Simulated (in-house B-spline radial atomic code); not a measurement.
Whole-atom quantities along the 113-electron series, configuration [Rn] 5f14 6d10 7s2 7p1. Computed with a B-spline radial code for spherical atoms: non-relativistic Hartree-Fock, average of the configuration, point nuclei.

For ions that NIST doesn't list, the configuration is carried over from the isoelectronic series.

This level leaves out relativity, spin-orbit splitting included, which matters for heavy ions.

```
 ion    Z  E/Z² (Eh)  Σ<r²> (bohr²)  n(0)/Z³ (bohr⁻³)  Lamb diamagnetic shielding (ppm)  repulsion over attraction
 Fl+  114     -3.285         84.788           0.72683                           15743.5                    0.15555
Mc2+  115    -3.2955         74.889           0.72705                           15922.1                    0.15499
Lv3+  116          ?              ?                 ?                                 ?                          ?
Ts4+  117          ?              ?                 ?                                 ?                          ?
Og5+  118    -3.3266         57.788           0.72768                           16455.6                    0.15315
```

Q: Fill in the row of Lv3+.

A: E/Z² (Eh): -3.306; Σ<r²> (bohr²): 67.816; n(0)/Z³ (bohr⁻³): 0.72726; Lamb diamagnetic shielding (ppm): 16100.3; repulsion over attraction: 0.1544.

Q: Fill in the row of Ts4+.

A: E/Z² (Eh): -3.3163; Σ<r²> (bohr²): 62.302; n(0)/Z³ (bohr⁻³): 0.72747; Lamb diamagnetic shielding (ppm): 16278.1; repulsion over attraction: 0.15378.

Q: With what power of Z does the column «Σ<r²> (bohr²)» change over this range?

A: A fit of the logarithm of its size against log Z from Z = 114 to 118 has slope -11.03. Unscreened non-relativistic hydrogenic orbitals would give -2.

Timing: 5 timed runs behind this needed 0.12 to 0.17 s of wall time each (median 0.13 s), on one thread (processor not recorded).
